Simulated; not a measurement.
Stretching the N5–H6 bond in BH6N (SMILES B.N) (multiplicity 1 held, fragments rigid). Energies count from the point at 1.016 Å.
Geometry at that point (charge 0, multiplicity 1):
```csv
atom,x (Å),y (Å),z (Å)
B,0.2411,0.7165,0.5414
H,1.0605,0.2665,1.3068
H,0.6902,1.5428,-0.2170
H,-0.7851,1.0601,1.0786
N,-0.1889,-0.5612,-0.4241
H,-0.5824,-1.3176,0.1283
H,0.6167,-0.9253,-0.9248
H,-0.8834,-0.2803,-1.1103
```

Active spaces are followed from a long bond inwards.

Frozen-core correlation.

Codes used: the program with Gaussian orbitals. Values without a source in brackets are computed.

Problem. Estimate the energy at R = 3.251 Å that FIC-MRCISD on CASSCF(2,2)/cc-pVDZ returns for this input.

Solution. 115.5 kcal/mol
